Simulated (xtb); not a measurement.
ClGe, charge +1, singlet, geometry from GFN2-xTB (a state made from the parent by changing its charge); GFN2-xTB run with xtb.

xtb was given this input:
```
$ xtb mol.xyz --gfn 2 --chrg 1 --hess --json

# file mol.xyz
2

Cl    -0.00000000    -0.00000000    -1.31702698
Ge     0.00000000     0.00000000     0.69967058
```

The log (banner, timings and long lists left out):

```
   ID    Z sym.   atoms
    1   17 Cl     1
    2   32 Ge     2

           -------------------------------------------------
          |                Calculation Setup                |
           -------------------------------------------------

           -------------------------------------------------
          |                 G F N 2 - x T B                 |
           -------------------------------------------------

          ...................................................
          :                      SETUP                      :
          :.................................................:
          :  # basis functions                  20          :
          :  # atomic orbitals                  18          :
          :  # shells                            6          :
          :  # electrons                        10          :
          :  max. iterations                   250          :
          :  Hamiltonian                  GFN2-xTB          :
          :  restarted?                      false          :
          :  GBSA solvation                  false          :
          :  PC potential                    false          :
          :  electronic temp.          300.0000000     K    :
          :  accuracy                    1.0000000          :
          :  -> integral cutoff          0.2500000E+02      :
          :  -> integral neglect         0.1000000E-07      :
          :  -> SCF convergence          0.1000000E-05 Eh   :
          :  -> wf. convergence          0.1000000E-03 e    :
          :  Broyden damping             0.4000000          :
          :  net charge                          1          :
          :  unpaired electrons                  0          :
          ...................................................

 iter      E             dE          RMSdq      gap      omega  full diag
   1     -2.0208588 -0.202086E+01  0.483E+01    2.40       0.0  T
   2     -4.9522934 -0.293143E+01  0.403E+01    2.24       1.0  T
   3     -5.7699943 -0.817701E+00  0.191E+01    7.14       1.0  T
   4     -5.7612798  0.871442E-02  0.194E+01    7.15       1.0  T
   5     -5.7835957 -0.223158E-01  0.187E+01    7.13       1.0  T
   6     -5.5137424  0.269853E+00  0.142E+01    2.38       1.0  T
   7     -6.0337265 -0.519984E+00  0.388E+00    3.41       1.0  T
   8     -6.0178749  0.158516E-01  0.466E+00    3.31       1.0  T
   9     -6.0729494 -0.550745E-01  0.394E+00    3.86       1.0  T
  10     -6.0780459 -0.509654E-02  0.317E+00    3.98       1.0  T
  11     -6.0794159 -0.136996E-02  0.137E+00    4.01       1.0  T
  12     -6.0812534 -0.183749E-02  0.114E+00    4.08       1.0  T
  13     -6.0825691 -0.131575E-02  0.345E-01    4.17       1.0  T
  14     -6.0826740 -0.104902E-03  0.137E-01    4.20       1.0  T
  15     -6.0826913 -0.173015E-04  0.915E-02    4.20       1.0  T
  16     -6.0827032 -0.119113E-04  0.314E-02    4.21       2.3  T
  17     -6.0827045 -0.131729E-05  0.135E-02    4.21       5.2  T
  18     -6.0827048 -0.282179E-06  0.150E-03    4.22      47.3  T
  19     -6.0827048 -0.297264E-08  0.192E-04    4.22     367.8  T
  20     -6.0827048 -0.438378E-10  0.422E-05    4.22    1673.9  T

   *** convergence criteria satisfied after 20 iterations ***

         :::::::::::::::::::::::::::::::::::::::::::::::::::::
         ::                     SUMMARY                     ::
         :::::::::::::::::::::::::::::::::::::::::::::::::::::
         :: total energy              -6.076446794476 Eh    ::
         :: gradient norm              0.000000122888 Eh/a0 ::
         :: HOMO-LUMO gap              4.215418806085 eV    ::
         ::.................................................::
         :: SCC energy                -6.082704831557 Eh    ::
         :: -> isotropic ES            0.101378822530 Eh    ::
         :: -> anisotropic ES         -0.008009911530 Eh    ::
         :: -> anisotropic XC         -0.001002941185 Eh    ::
         :: -> dispersion             -0.000787683190 Eh    ::
         :: repulsion energy           0.006258037081 Eh    ::
         :: add. restraining           0.000000000000 Eh    ::
         :: total charge               1.000000000000 e     ::
         :::::::::::::::::::::::::::::::::::::::::::::::::::::

           -------------------------------------------------
          |                Numerical Hessian                |
           -------------------------------------------------
step length          :   0.00500
SCC accuracy         :   0.30000
Hessian scale factor :   1.00000
frozen atoms in %    :   0.00000    0
RMS gradient         :   0.00000

writing file <hessian>.

 vibrational frequencies (cm⁻¹)
eigval :        0.00     0.00     0.00     0.00     0.00   471.66
           -------------------------------------------------
          |                Property Printout                |
           -------------------------------------------------

    * Orbital Energies and Occupations

         #    Occupation            Energy/Eh            Energy/eV
      -------------------------------------------------------------
         1        2.0000           -1.2945816             -35.2274
Molecule has the following symmetry elements: (Cinf) (sigma)
It seems to be the Cinfv point group
         2        2.0000           -0.9911414             -26.9703
         3        2.0000           -0.7268122             -19.7776
         4        2.0000           -0.7268122             -19.7776
         5        2.0000           -0.7237281             -19.6936 (HOMO)
         6                         -0.5688140             -15.4782 (LUMO)
         7                         -0.5688140             -15.4782
         8                         -0.4393944             -11.9565
         9                         -0.3836613             -10.4400
        10                         -0.3836613             -10.4400
        11                         -0.2909308              -7.9166
        12                         -0.2909308              -7.9166
        13                         -0.2490347              -6.7766
        14                         -0.2490347              -6.7766
        15                         -0.2363911              -6.4325
        16                         -0.2316046              -6.3023
       ...                                ...                  ...
        18                          0.5310638              14.4510
      -------------------------------------------------------------
                  HL-Gap            0.1549140 Eh            4.2154 eV
             Fermi-level           -0.6462711 Eh          -17.5859 eV

     #   Z          covCN         q      C6AA      α(0)
     1  17 Cl       0.820     0.355    89.114    14.441
     2  32 Ge       0.820     0.645   268.482    35.054

 Mol. C6AA /au·bohr⁶  :        653.032188
 Mol. C8AA /au·bohr⁸  :      46760.353049
 Mol. α(0) /au        :         49.494969

Wiberg/Mayer (AO) data.
largest (>0.10) Wiberg bond orders for each atom

 ---------------------------------------------------------------------------
     #   Z sym  total        # sym  WBO       # sym  WBO       # sym  WBO
 ---------------------------------------------------------------------------
     1  17 Cl   2.149 --     2 Ge   2.149
     2  32 Ge   2.149 --     1 Cl   2.149
 ---------------------------------------------------------------------------

Topologies differ in total number of bonds
Writing topology from bond orders to xtbtopo.mol

molecular dipole:
                 x           y           z       tot (Debye)
 q only:       -0.000      -0.000      -0.029
   full:        0.000       0.000       0.693       1.761
molecular quadrupole (traceless):
                xx          xy          yy          xz          yz          zz
 q only:       -1.662       0.000      -1.662       0.000       0.000       3.325
  q+dip:       -3.126       0.000      -3.126       0.000       0.000       6.252
   full:       -0.659      -0.000      -0.659       0.000       0.000       1.317

           -------------------------------------------------
          |               Frequency Printout                |
           -------------------------------------------------
 vibrational frequencies (cm⁻¹)
eigval :        0.00     0.00     0.00     0.00     0.00   471.66
 reduced masses (amu)
   1: 47.65   2: 47.65   3: 60.43   4: 60.43   5: 60.43   6: 47.65
 IR intensities (km·mol⁻¹)
   1:  1.14   2:  1.14   3:  9.02   4:  9.02   5:  9.02   6: 37.31
 Raman intensities (Ä⁴*amu⁻¹)
   1:  0.00   2:  0.00   3:  0.00   4:  0.00   5:  0.00   6:  0.00
 output can be read by thermo (or use thermo option).
 writing <g98.out> molden fake output.
 recommended (thermochemical) frequency scaling factor: 1.0
           -------------------------------------------------
          |             Thermodynamic Functions             |
           -------------------------------------------------

cin symmetry found (for desy threshold:  0.10E+00) used in thermo

          ...................................................
          :                      SETUP                      :
          :.................................................:
          :  # frequencies                           1      :
          :  # imaginary freq.                       0      :
          :  linear?                              true      :
          :  only rotor calc.                    false      :
          :  symmetry                              cin      :
          :  rotational number                       1      :
          :  scaling factor                  1.0000000      :
          :  rotor cutoff                   50.0000000 cm⁻¹ :
          :  imag. cutoff                  -20.0000000 cm⁻¹ :
          :.................................................:

    mode    ω/cm⁻¹     T·S(HO)/kcal·mol⁻¹    T·S(FR)/kcal·mol⁻¹   T·S(vib)
   ------------------------------------------------------------------------
   ------------------------------------------------------------------------

   temp. (K)  partition function   enthalpy   heat capacity  entropy
                                   cal/mol     cal/K/mol   cal/K/mol   J/K/mol
 298.15  VIB   1.11                  154.327      1.313      0.733
         ROT  0.119E+04              592.502      1.987     16.062
         INT  0.133E+04              746.828      3.300     16.795
         TR   0.109E+28             1481.254      4.968     39.932
         TOT                        2228.0821     8.2683    56.7267   237.3446

       T/K    H(0)-H(T)+PV         H(T)/Eh          T*S/Eh         G(T)/Eh
   ------------------------------------------------------------------------
    298.15    0.355067E-02    0.462520E-02    0.269527E-01   -0.223275E-01
   ------------------------------------------------------------------------

         :::::::::::::::::::::::::::::::::::::::::::::::::::::
         ::                  THERMODYNAMIC                  ::
         :::::::::::::::::::::::::::::::::::::::::::::::::::::
         :: total free energy          -6.098774295384 Eh   ::
         ::.................................................::
         :: total energy               -6.076446794478 Eh   ::
         :: zero point energy           0.001074523407 Eh   ::
         :: G(RRHO) w/o ZPVE           -0.023402024313 Eh   ::
         :: G(RRHO) contrib.           -0.022327500906 Eh   ::
         :::::::::::::::::::::::::::::::::::::::::::::::::::::

           -------------------------------------------------
          | TOTAL ENERGY               -6.076446794478 Eh   |
          | TOTAL ENTHALPY             -6.071821596173 Eh   |
          | TOTAL FREE ENERGY          -6.098774295384 Eh   |
          | GRADIENT NORM               0.000000266146 Eh/α |
          | HOMO-LUMO GAP               4.215425518146 eV   |
           -------------------------------------------------

normal termination of xtb
```
